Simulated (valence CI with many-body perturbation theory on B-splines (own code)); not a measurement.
# Rf LVI in brief

Method: configuration interaction combined with many-body perturbation theory (CI+MBPT): three valence electrons over a frozen Dirac-Fock core [Kr] 4d10, a basis of 7 s, 7 p, 7 d, 7 f, 4 g, 2 h functions for each j, with the one-electron correlation potential Σ1, the two-electron term Σ2, the three-electron term Σ3, Breit, model QED; selected CI, second order for the rest, scaled by the run's own slope (own B-spline code, finite nucleus).

The last digits are not significant, and no measured levels were compared; by estimate large intervals hold to a few tenths of a per cent, small ones and those within an open d or f shell to about a per cent. The list stops below the first excitations out of the core. The start configuration was taken from a lighter ion of the sequence.

Levels are named by their leading jj configuration (3d3/2^4 stands for four electrons in 3d with j = 3/2), which in mixed levels can hold well under half, so a name can repeat and another be missing.

Rates and lifetimes use the calculated energies. Strong lines usually hold to 10 to 20 %, long lifetimes can be off by a factor of two.

Problem. What is the ground level?

Solution. (4f5/2^3) J=9/2, composition 57 % 4f3 4I° + 34 % 4f3 2H° + 7 % 4f3 2G°, g = 0.816.

Problem. Name the longest-lived excited levels whose lifetime is computed, and their main decay.

Solution. (4f5/2^3) J=5/2 at 14.80 eV lives 21.1 ms, mostly by M1 to (4f5/2^3) J=3/2. The lifetime of (4f5/2^3) J=3/2 is too uncertain to give, and may be longer.

Problem. How well does LS coupling describe the low levels?

Solution. Among the lowest 20 levels the leading LS term, summed over configurations, holds 50 % on average. For single configurations the figures are 50 % in LS and 97 % in jj coupling. Terms mix most in the J = 9/2 level at 32.06 eV, where the leading one holds 35 %.

Problem. What is the ionisation energy?

Solution. 3237.5 eV.

The calculation behind this needed 54 s of wall time on one thread of Intel Xeon at 2.3 GHz. The host was shared with other jobs, which can slow a run.
